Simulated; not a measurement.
`CN([SiH2]F)[SiH](O)O` + `O[SiH](F)F` → `O[SiH](O)O[SiH](F)F` + `CN[SiH2]F`  (ligand exchange at the Si–N bond)

Gas-phase electronic energies from the program, PBE0-D4/def2-TZVP geometries. CCSD(T)/CBS adds triple-zeta CCSD(T) − MP2 to the extrapolated MP2 energy (def2 sets, frozen cores). This one scheme is used for every species. Functionals use def2-TZVPP. Each species was taken in one conformer, which may not be the lowest.

| species | PBE0 energy (Eh) |
| --- | --- |
| `CN([SiH2]F)[SiH](O)O` | -926.73021 |
| `O[SiH](F)F` | -565.54090 |
| `O[SiH](O)O[SiH](F)F` | -1006.64692 |
| `CN[SiH2]F` | -485.64889 |

**Question.** Work out ΔE.

**Answer.** ΔE = (-1006.64692) + (-485.64889) − (-926.73021) − (-565.54090) = -0.02470 Eh = -64.8 kJ/mol. CCSD(T)/CBS gives -63.9 kJ/mol.

Largest T1 diagnostic among the species: 0.012.

In def2-TZVPP, CCSD(T) changes the Hartree–Fock value by +24.7 kJ/mol (the triples alone add +4.2 kJ/mol) and MP2 changes it by +26.5 kJ/mol. The D4 term adds +7.4 kJ/mol with B3LYP and +4.0 kJ/mol with PBE0; it sums over pairs of atoms, weighted by their polarisabilities, and B3LYP, whose exchange is more repulsive, gets the larger term.

B3LYP here is the variant with VWN-RPA as its local correlation; programs differ in this.

Wall times of runs on species here: PBE0-D4/def2-TZVP vibrational analysis (3 runs), 49 s to 3.2 min each. They ran on 2 threads of AMD EPYC 7R13 (where recorded), plus one NVIDIA H100 GPU for one of the runs. Some shared hosts and GPUs; development build.
